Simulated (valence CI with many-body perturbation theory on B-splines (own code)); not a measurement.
**Hs VI: calculated level list**

Calculated by configuration interaction combined with many-body perturbation theory (CI+MBPT): three valence electrons over a frozen Dirac-Fock core [Rn] 5f14, a basis of 7 s, 7 p, 8 d, 6 f, 4 g, 1 h functions for each j, with the one-electron correlation potential Σ1, the two-electron term Σ2, the three-electron term Σ3, Breit, model QED; selected CI, second order for the rest, scaled by the run's own slope (own B-spline code, finite nucleus).

No measured levels were compared; by estimate terms of the open shell hold to 2 to 4 % of their energy, and close levels can change places; different configurations can be misplaced against each other by 1,000 to 8,000 cm⁻¹. Only levels of the ground parity were solved; by the run's estimate the other parity begins above the list, which can be wrong where configurations are misplaced.

Levels 1 to 31 of 31, with energies above the lowest level, (6d3/2^3) J=3/2. "Leading %" is the weight of the configuration and term that name the level; weights of strongly mixed levels are sums over their largest components and can fall short, so below about 35 % the name and the second component can differ from the true leading terms, or belong to a minority configuration. In the jj column 3d3/2^4 stands for four electrons in 3d with j = 3/2. Lifetimes count E1, E2, E3, M1 and M2 decay at the calculated energies, and are blank where another channel may lead or the interval is too uncertain; long ones can be off by a factor of two.

| No. | Configuration | Term | J | E (cm⁻¹) | Leading % | Lifetime | g | Leading jj |
| --- | --- | --- | --- | --- | --- | --- | --- | --- |
| 1 | 6d³ | ⁴F | 3/2 | 0.0 | 60 |  | 0.627 | 6d3/2^3 (91 %) |
| 2 | 6d³ | ⁴F | 5/2 | 15199 | 88 | 9.75 ms | 1.049 | 6d3/2^2 6d5/2 (96 %) |
| 3 | 6d³ | ⁴P | 3/2 | 19917 | 36 | 11.0 ms | 1.221 | 6d3/2^2 6d5/2 (92 %) |
| 4 | 6d³ | ⁴F | 7/2 | 21898 | 54 | 153 ms | 1.100 | 6d3/2^2 6d5/2 (84 %) |
| 5 | 6d³ | ⁴P | 1/2 | 22846 | 51 | 29.8 ms | 1.697 | 6d3/2^2 6d5/2 (96 %) |
| 6 | 6d³ | ²G | 9/2 | 23739 | 43 | 15.7 s | 1.091 | 6d3/2^2 6d5/2 (93 %) |
| 7 | 6d³ | ⁴P | 5/2 | 36483 | 57 | 18.8 ms | 1.368 | 6d3/2^2 6d5/2 (62 %) |
| 8 | 6d³ | ²G | 7/2 | 37827 | 51 | 4.20 ms | 1.052 | 6d3/2 6d5/2^2 (89 %) |
| 9 | 6d³ | ⁴F | 9/2 | 40650 | 53 | 7.29 ms | 1.134 | 6d3/2 6d5/2^2 (88 %) |
| 10 | 6d²7s | ⁴F | 3/2 | 40659 | 41 | 7.16 ms | 0.831 | 6d3/2^2 7s (54 %) |
| 11 | 6d³ | ⁴P | 1/2 | 42302 | 48 | 6.30 ms | 1.645 | 6d3/2 6d5/2^2 (90 %) |
| 12 | 6d²7s | ⁴F | 5/2 | 44335 | 32 | 19.3 ms | 1.149 | 6d3/2^2 7s (60 %) |
| 13 | 6d²7s | ⁴F | 3/2 | 45401 | 45 | 4.57 ms | 0.834 | 6d3/2 6d5/2^2 (51 %) |
| 14 | 6d³ | ²H | 11/2 | 48485 | 99 | 15.1 ms | 1.091 | 6d3/2 6d5/2^2 (99 %) |
| 15 | 6d³ | ²D | 5/2 | 49601 | 53 | 6.96 ms | 1.116 | 6d3/2 6d5/2^2 (62 %) |
| 16 | 6d³ | ²F | 7/2 | 53131 | 78 | 11.2 ms | 1.118 | 6d3/2 6d5/2^2 (84 %) |
| 17 | 6d²7s | ⁴F | 5/2 | 54134 | 42 | 8.37 ms | 1.071 | 6d3/2 6d5/2^2 (53 %) |
| 18 | 6d³ | ²P | 3/2 | 59242 | 38 | 4.22 ms | 1.141 | 6d5/2^3 (49 %) |
| 19 | 6d³ | ²G | 9/2 | 61208 | 49 | 3.50 ms | 1.132 | 6d5/2^3 (85 %) |
| 20 | 6d²7s | ⁴P | 1/2 | 61250 | 81 | 4.38 ms | 2.486 | 6d3/2^2 7s (76 %) |
| 21 | 6d²7s | ⁴F | 7/2 | 63082 | 91 | 5.13 ms | 1.226 | 6d3/2 6d5/2 7s (91 %) |
| 22 | 6d²7s | ⁴P | 5/2 | 69905 | 35 | 3.67 ms | 1.257 | 6d3/2 6d5/2 7s (77 %) |
| 23 | 6d²7s | ⁴P | 3/2 | 71651 | 86 | 4.04 ms | 1.598 | 6d3/2 6d5/2 7s (94 %) |
| 24 | 6d²7s | ⁴F | 9/2 | 73030 | 69 | 5.96 ms | 1.266 | 6d3/2 6d5/2 7s (65 %) |
| 25 | 6d²7s | ²F | 5/2 | 73445 | 48 | 2.72 ms | 1.096 | 6d3/2 6d5/2 7s (63 %) |
| 26 | 6d³ | ²D | 3/2 | 74553 | 79 | 4.04 ms | 0.876 | 6d3/2 6d5/2^2 (50 %) |
| 27 | 6d²7s | ²D | 3/2 | 80842 | 53 | 2.29 ms | 0.974 | 6d3/2 6d5/2 7s (64 %) |
| 28 | 6d²7s | ²G | 7/2 | 82049 | 68 | 4.72 ms | 0.963 | 6d3/2 6d5/2 7s (92 %) |
| 29 | 6d³ | ²D | 5/2 | 82093 | 36 | 2.00 ms | 1.187 | 6d5/2^3 (50 %) |
| 30 | 6d²7s | ²P | 1/2 | 89407 | 72 | 2.41 ms | 0.963 | 6d3/2 6d5/2 7s (76 %) |
| 31 | 6d²7s | ²G | 9/2 | 91582 | 68 | 2.66 ms | 1.175 | 6d5/2^2 7s (72 %) |

The ionisation energy to 6d² ³F2 of the next ion comes out as 64.481 eV (NIST: 64 ± 0.5 eV (semi-empirical)). All 31 levels together are meant to be complete up to 95259 cm⁻¹.

Run time: the run behind this took 92 s of wall time on one thread of Arm Neoverse V1. The host was shared with other jobs, which can slow a run.
